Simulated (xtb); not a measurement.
Someone meant to run GFN2-xTB in xtb 6.7.1 on O₂Zr (SMILES [O]=[Zr]=[O]), singlet, at a GFN2-xTB geometry (such geometries of metal compounds can be far from the true shape), atoms displaced at random by about 0.06 Å a coordinate.

xtb was given this input:
```
$ xtb mol.xyz --gfn 2 --chrg 0 --uhf 0 --hess --json

# file mol.xyz
3

Zr    -0.18630605    -0.14763883    -0.12418681
O      1.44520719     0.60507228    -0.41186549
O     -0.64948595     0.29533465     1.39160057
```

It wrote (shortened):

```
   ID    Z sym.   atoms
    1   40 Zr     1
    2    8 O      2, 3

           -------------------------------------------------
          |                Calculation Setup                |
           -------------------------------------------------

           -------------------------------------------------
          |                 G F N 2 - x T B                 |
           -------------------------------------------------

          ...................................................
          :                      SETUP                      :
          :.................................................:
          :  # basis functions                  18          :
          :  # atomic orbitals                  17          :
          :  # shells                            7          :
          :  # electrons                        16          :
          :  max. iterations                   250          :
          :  Hamiltonian                  GFN2-xTB          :
          :  restarted?                      false          :
          :  GBSA solvation                  false          :
          :  PC potential                    false          :
          :  electronic temp.          300.0000000     K    :
          :  accuracy                    1.0000000          :
          :  -> integral cutoff          0.2500000E+02      :
          :  -> integral neglect         0.1000000E-07      :
          :  -> SCF convergence          0.1000000E-05 Eh   :
          :  -> wf. convergence          0.1000000E-03 e    :
          :  Broyden damping             0.4000000          :
          :  net charge                          0          :
          :  unpaired electrons                  0          :
          ...................................................

 iter      E             dE          RMSdq      gap      omega  full diag
   1     -9.3656086 -0.936561E+01  0.264E+01    0.52       0.0  T
   2     -9.5048604 -0.139252E+00  0.163E+01    4.08       1.0  T
   3     -9.5914754 -0.866150E-01  0.124E+01    1.10       1.0  T
   4     -9.6528556 -0.613802E-01  0.621E+00    1.94       1.0  T
   5     -9.6709323 -0.180767E-01  0.162E+00    1.93       1.0  T
   6     -9.6718696 -0.937317E-03  0.178E+00    2.13       1.0  T
   7     -9.6732535 -0.138392E-02  0.298E-01    2.08       1.0  T
   8     -9.6732903 -0.367583E-04  0.109E-01    2.12       1.0  T
   9     -9.6732886  0.167847E-05  0.538E-02    2.12       1.1  T
[...]
         :: total energy              -9.597854289434 Eh    ::
[...]

    mode    ω/cm⁻¹     T·S(HO)/kcal·mol⁻¹    T·S(FR)/kcal·mol⁻¹   T·S(vib)
   ------------------------------------------------------------------------
       1    165.47    -0.74128 ( 99.17%)    -0.70149 (  0.83%)    -0.74095
   ------------------------------------------------------------------------

   temp. (K)  partition function   enthalpy   heat capacity  entropy
                                   cal/mol     cal/K/mol   cal/K/mol   J/K/mol
 298.15  VIB   1.91                  483.554      3.044      2.903
         ROT  0.282E+05              888.752      2.981     23.345
         INT  0.538E+05             1372.307      6.025     26.248
         TR   0.132E+28             1481.254      4.968     40.322
         TOT                        2853.5605    10.9928    66.5701   278.5292

       T/K    H(0)-H(T)+PV         H(T)/Eh          T*S/Eh         G(T)/Eh
   ------------------------------------------------------------------------
    298.15    0.454744E-02    0.901446E-02    0.316296E-01   -0.226151E-01
   ------------------------------------------------------------------------

         :::::::::::::::::::::::::::::::::::::::::::::::::::::
         ::                  THERMODYNAMIC                  ::
         :::::::::::::::::::::::::::::::::::::::::::::::::::::
         :: total free energy          -9.620469416379 Eh   ::
         ::.................................................::
         :: total energy               -9.597854289740 Eh   ::
         :: zero point energy           0.004467026488 Eh   ::
         :: G(RRHO) w/o ZPVE           -0.027082153128 Eh   ::
         :: G(RRHO) contrib.           -0.022615126639 Eh   ::
         :::::::::::::::::::::::::::::::::::::::::::::::::::::

           -------------------------------------------------
          | TOTAL ENERGY               -9.597854289740 Eh   |
          | TOTAL ENTHALPY             -9.588839825214 Eh   |
          | TOTAL FREE ENERGY          -9.620469416379 Eh   |
          | GRADIENT NORM               0.162269634431 Eh/α |
          | HOMO-LUMO GAP               2.111750883637 eV   |
           -------------------------------------------------
########################################################################
[WARNING] Runtime exception occurred
-1- hessian_numhess: Hessian on incompletely optimized geometry!
########################################################################

normal termination of xtb
```

Q: What went wrong, and how is it mended?

A: --hess was run on a geometry that wasn't optimised. The run ends without an error, but with the wrong result: -9.59785 Eh against -9.61051 Eh for the correct input (7.94 kcal/mol). Signs: gap 2.11 eV in place of 2.07 eV; gradient norm 0.162 Eh/bohr in place of 0.000 Eh/bohr. Mend: use --ohess.
```diff
-$ xtb mol.xyz --gfn 2 --chrg 0 --uhf 0 --hess --json
+$ xtb mol.xyz --gfn 2 --chrg 0 --uhf 0 --ohess --json
```
